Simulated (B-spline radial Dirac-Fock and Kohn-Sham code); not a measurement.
## Electron momentum distribution of Ra⁵⁰⁺: Compton profiles

System: radium as Ra⁵⁰⁺, configuration [Kr] 4d2.

The computed values come from a radial atomic solver: the impulse approximation on relativistic Hartree-Fock (Dirac-Fock) wave functions, averaged over the configuration. pz is in atomic units of momentum; subshell profiles are per electron, for a selection of subshells; open shells are spread over both j values by their weights.

```tsv
pz	J total	J 2p1/2	J 3p1/2	J 4p1/2	J 4d5/2
0	1.509	0.0137	0.0356	0.0675	0.0531
0.61	1.503	0.0137	0.0356	0.0675	0.0531
0.87	1.497	0.0137	0.0356	0.0675	0.0531
1.3	1.481	0.0137	0.0356	0.0673	0.0531
1.8	1.456	0.0137	0.0356	0.0668	0.0531
2.6	1.397	0.0137	0.0355	0.0648	0.0530
3.7	1.286	0.0137	0.0352	0.0585	0.0520
5.3	1.089	0.0137	0.0340	0.0428	0.0470
7.6	0.8279	0.0136	0.0302	0.0191	0.0314
11	0.5929	0.0134	0.0212	0.00661	0.00984
16	0.3759	0.0125	0.00859	0.00543	0.00326
23	0.1922	0.0103	0.00198	0.00135	0.00254
32	0.09251	0.00702	0.00136	0.000387	0.000846
46	0.03668	0.00322	0.000944	0.000306	0.000115
66	0.01352	0.000982	0.000315	0.000107	9.06e-06
95	0.004721	0.000214	6.65e-05	2.24e-05	< 1e-6
```

J(0) = 1.509. The 4p3/2 subshell gives the largest part, 19 %.

Mean momentum ⟨p⟩ by subshell (a.u.): 1s1/2 102, 2s1/2 36.5, 2p1/2 47.5, 2p3/2 39.3, 3s1/2 18.6, 3p1/2 22.0, 3p3/2 19.7, 3d3/2 23.5, 3d5/2 22.7, 4s1/2 11.3, 4p1/2 12.6, 4p3/2 11.7, 4d3/2 13.3, 4d5/2 13.0.
